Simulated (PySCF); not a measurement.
C₃H₁₂N₂Si. Atoms are numbered in the order given.

```xyz
18

C     -3.1551     0.3003     0.4329
C     -2.1473     0.2055    -0.7069
N     -0.7997     0.5472    -0.2890
Si     0.6501    -0.3464    -0.5760
N      1.6684    -0.1627     0.8078
C      3.1161    -0.1625     0.8235
H     -3.1947     1.3251     0.8396
H     -4.1700     0.0377     0.0929
H     -2.8746    -0.3756     1.2562
H     -2.4877     0.8412    -1.5504
H     -2.1295    -0.8263    -1.0989
H     -0.7097     1.5013     0.0535
H      0.1418    -1.7204    -0.9127
H      1.5384     0.0863    -1.7081
H      1.2474    -0.3173     1.7203
H      3.5175     0.5977     1.5181
H      3.4951     0.0863    -0.1805
H      3.5613    -1.1374     1.1052
```

Geometry: r2SCAN-D4/def2-SVP. The values are those of a single conformer.

The numbers are results of PBE/def2-TZVP (PySCF), not measurements.

ESP charges are fitted to the potential on shells at 1.4 to 2.0 van der Waals radii. Atomic charges (e):

```tsv
atom	IAO	meta-Löwdin	ESP fit
C1	-0.43	-0.35	[?]
C2	-0.14	-0.09	0.51
N3	-0.66	-0.56	[?]
Si4	0.95	0.77	0.31
N5	-0.66	-0.56	[?]
C6	-0.31	-0.24	-0.18
H7	0.14	0.11	0.13
H8	0.14	0.11	0.12
H9	0.14	0.11	0.15
H10	0.12	0.09	[?]
H11	0.14	0.11	[?]
H12	0.25	0.22	0.34
H13	-0.17	-0.14	[?]
H14	-0.17	-0.14	[?]
H15	0.26	0.23	[?]
H16	0.14	0.11	0.07
H17	0.15	0.12	0.11
H18	0.13	0.10	0.07
```

Question: Fill in the missing entries. (The exact figures need the calculation; the answer reports its results.)

Answer: 
- C1, ESP fit: -0.58
- N3, ESP fit: -0.72
- N5, ESP fit: -0.41
- H10, ESP fit: -0.05
- H11, ESP fit: -0.02
- H13, ESP fit: -0.07
- H14, ESP fit: -0.07
- H15, ESP fit: 0.28

Computed Mayer and Wiberg (Löwdin basis) orders of the bonds:
```json
[
 {"bond": "C1–C2", "Mayer": "1.01", "Wiberg": "1.32"},
 {"bond": "C2–N3", "Mayer": "0.98", "Wiberg": "1.37"},
 {"bond": "N3–Si4", "Mayer": "1.19", "Wiberg": "1.45"},
 {"bond": "Si4–N5", "Mayer": "1.19", "Wiberg": "1.45"},
 {"bond": "N5–C6", "Mayer": "1.00", "Wiberg": "1.44"},
 {"bond": "C1–H7", "Mayer": "0.97", "Wiberg": "0.91"},
 {"bond": "C1–H8", "Mayer": "0.96", "Wiberg": "0.90"},
 {"bond": "C1–H9", "Mayer": "0.97", "Wiberg": "0.91"},
 {"bond": "C2–H10", "Mayer": "0.95", "Wiberg": "0.87"},
 {"bond": "C2–H11", "Mayer": "0.95", "Wiberg": "0.85"},
 {"bond": "N3–H12", "Mayer": "0.91", "Wiberg": "0.88"},
 {"bond": "Si4–H13", "Mayer": "0.90", "Wiberg": "0.91"},
 {"bond": "Si4–H14", "Mayer": "0.91", "Wiberg": "0.91"},
 {"bond": "N5–H15", "Mayer": "0.91", "Wiberg": "0.89"},
 {"bond": "C6–H16", "Mayer": "0.96", "Wiberg": "0.93"},
 {"bond": "C6–H17", "Mayer": "0.96", "Wiberg": "0.91"},
 {"bond": "C6–H18", "Mayer": "0.96", "Wiberg": "0.93"}
]
```
